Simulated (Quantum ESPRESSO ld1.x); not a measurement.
Values are calculated unless marked as measured or tabulated.
Fm2+, 98 electrons, occupied as [Rn] 5f12.

Level of theory: Dirac Kohn-Sham, revPBE, spin-unpolarised, spherical densities, point nucleus; open shells are shared between the two j in proportion to 2j + 1 (ld1.x of Quantum ESPRESSO 7.5).

Energy parts (Ry):
total: -69846.33
kinetic: 90599.66
electron-nucleus: -184943.71
Hartree: 25621.73
exchange-correlation: -1124.01

Orbitals (lengths in bohr, moments of r in powers of bohr):
orbital,occ.,eigenvalue (Ry),<r>
1s1/2,2,-10479.8,0.01196
2s1/2,2,-2022.72,0.04936
2p1/2,2,-1954.13,0.03949
2p3/2,4,-1523.70,0.05089
3s1/2,2,-524.379,0.1292
3p1/2,2,-493.477,0.1208
3p3/2,4,-392.123,0.1412
3d3/2,4,-345.423,0.1211
3d5/2,6,-325.991,0.1270
4s1/2,2,-140.520,0.2787
4p1/2,2,-126.315,0.2759
4p3/2,4,-98.8018,0.3147
4d3/2,4,-76.9205,0.3084
4d5/2,6,-72.0466,0.3195
4f5/2,6,-43.2131,0.3022
4f7/2,8,-41.8595,0.3075
5s1/2,2,-33.0208,0.5668
5p1/2,2,-27.1898,0.5843
5p3/2,4,-20.0744,0.6660
5d3/2,4,-11.6788,0.7283
5d5/2,6,-10.6296,0.7563
6s1/2,2,-5.46720,1.254
6p1/2,2,-3.74803,1.399
6p3/2,4,-2.66446,1.674
5f5/2,5.14286,-1.50673,1.091
5f7/2,6.85714,-1.36217,1.133

The highest occupied level is 5f7/2 at -18.533 eV. Summed over all electrons, <r^2> = 52.71 bohr^2, which gives a Langevin (diamagnetic) susceptibility term of -41.8 x 10^-6 cm^3/mol. For comparison, the ionisation energy in NIST's Atomic Spectra Database is 23.2 eV (semi-empirical). In exact Kohn-Sham theory the highest level is minus the ionisation energy, but local and semilocal functionals leave it too shallow, through self-interaction and a potential that decays too fast; potentials with the right tail come closer.

Beside tabulated values, note that spin-unpolarised runs miss the spin-polarisation part of the exchange energy of open shells.

Cost: the run behind this took 1.7 s of wall time on one thread (processor not recorded).
